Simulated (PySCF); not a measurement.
Z-matrix (Å, degrees):
```
Ge
Si 1 2.3817
H 2 1.4866 1 109.39
H 2 1.4884 3 108.66 1 120.72
H 2 1.4887 3 108.72 4 118.34
Al 1 2.4242 2 131.17 3 -175.06
H 6 1.5831 1 117.85 2 179.76
H 6 1.5876 7 122.77 1 179.90
```
Charge 0, spin multiplicity 3.

Give the total energy, dipole moment and highest occupied spin orbital at the level PBE0-D3(BJ)/def2-TZVP (PySCF).


```json
{
  "total_energy": "-2611.3899 Ha",
  "dipole_moment": "0.20 D",
  "highest_occupied_spin_orbital": "-6.00 eV"
}
```
